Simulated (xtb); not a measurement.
Species: C$_{4}$H$_{4}$OS, SMILES `Oc1cccs1` (charge 0, multiplicity 1).

Q: Give a relaxed geometry from GFN2-xTB run with xtb.

A: This is not unique; one that fits is the end point of this relaxation (other conformers can exist; outside a Z-matrix the atoms follow the SMILES, hydrogens last).
Cartesian coordinates (Å) in one orientation:
```xyz
10

O      2.243     0.715     0.287
C      0.925     0.431     0.174
C      0.322    -0.697    -0.286
C     -1.091    -0.602    -0.243
C     -1.525     0.584     0.242
S     -0.219     1.633     0.669
H      2.765    -0.035    -0.021
H      0.857    -1.560    -0.640
H     -1.745    -1.392    -0.565
H     -2.531     0.922     0.383
```
